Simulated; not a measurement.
All-electron atom: the potassium ion K2+ in [Ne] 3s2 3p5 (the NIST ground configuration).

Method: Dirac Kohn-Sham, BP86, spin-unpolarised, spherical densities, point nucleus; open shells are shared between the two j in proportion to 2j + 1; computed with a radial shooting solver on a logarithmic mesh with Libxc functionals.

Energy parts (eV):
total: -16354.792
kinetic: 16469.654
electron-nucleus: -38562.620
Hartree: 6636.601
exchange-correlation: -898.427

Orbitals (lengths in bohr, moments of r in powers of bohr; r(90%) holds 90 % of the orbital's charge):
orbital     occ.  eigenvalue (eV)   <1/r>  r(90%)
1s1/2          2        -3547.425   18.72   0.145
2s1/2          2        -376.9340   3.808   0.604
2p1/2          2        -305.6263   3.729   0.577
2p3/2          4        -302.7275   3.694   0.580
3s1/2          2         -56.3936   1.131    1.85
3p1/2    1.66667         -39.4840   1.011    2.07
3p3/2    3.33333         -39.1852   1.005    2.08
3d3/2          0         -15.3934  0.7052    3.05
3d5/2          0         -15.3760  0.7043    3.05

The highest occupied level is 3p3/2 at -39.185 eV. The density falls to 0.001 e/bohr^3 at r = 3.08 bohr. Summed over all electrons, <r^2> = 15.51 bohr^2, which gives a Langevin (diamagnetic) susceptibility term of -12.3 x 10^-6 cm^3/mol. For comparison, the ionisation energy in NIST's Atomic Spectra Database is 45.803 eV (semi-empirical). In exact Kohn-Sham theory the highest level is minus the ionisation energy, but local and semilocal functionals leave it too shallow, through self-interaction and a potential that decays too fast; potentials with the right tail come closer.

Beside tabulated values, note that spin-unpolarised runs miss the spin-polarisation part of the exchange energy of open shells.

The calculation behind this took 0.11 s (wall time) on one thread (processor not recorded).
